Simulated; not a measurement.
Reaction (substitution at a C–O bond): `C=C(O)OC=S` + `[GaH2][SeH]` → `C=C(O)[Se][GaH2]` + `OC=S`

Gas-phase electronic energies from the program, PBE0-D4/def2-TZVP geometries. CCSD(T)/CBS is the MP2 limit (def2-TZVPP, def2-QZVPP) plus CCSD(T) − MP2 in def2-TZVPP, frozen cores. This one scheme is used for every species. Functionals use def2-TZVPP. B3LYP here is the variant with VWN-RPA as its local correlation; programs differ in this. For Ga, Se outer-core shells are correlated without core-valence functions, which leaves a few kJ/mol of doubt a bond. Scalar relativity is left out up to krypton. Each species was taken in one conformer, which may not be the lowest. Close contacts that the SMILES don't draw, and that count in the energies: Ga···O 2.18 Å in `C=C(O)[Se][GaH2]`.

CCSD(T)/CBS gives -16.0 kJ/mol.

**Question.** Another level gave -3.2 kJ/mol. Which?
A. B3LYP/def2-TZVPP
B. HF/def2-TZVPP
C. CCSD/def2-TZVPP
D. r2SCAN/def2-TZVPP

**Answer.** D. r2SCAN -3.2, HF/def2-TZVPP 14.5, B3LYP 5.3, CCSD/def2-TZVPP -12.1 kJ/mol.

Largest T1 diagnostic among the species: 0.018.

The D4 term adds −9.0 kJ/mol with B3LYP and −4.3 kJ/mol with PBE0; it sums over pairs of atoms, weighted by their polarisabilities, and B3LYP, whose exchange is more repulsive, gets the larger term. In def2-TZVPP, CCSD(T) changes the Hartree–Fock value by −30.1 kJ/mol (the triples alone add −3.6 kJ/mol) and MP2 changes it by −39.1 kJ/mol.

CCSD(T)/CBS has its own doubt, a few kJ/mol and more with outer-core shells, so smaller differences from it don't rank the levels.

Wall-clock times of runs on species here (5 to 10 atoms): PBE0-D4/def2-TZVPP single point (4 runs), 1.3 to 8.5 s each on 2 to 4 threads; CCSD(T)/def2-QZVPP single point, 38 s on 2 threads. They ran on various AMD EPYC, Arm Neoverse and Intel Xeon processors (where recorded). Some hosts were shared, so the times are rough. The program was a development build.
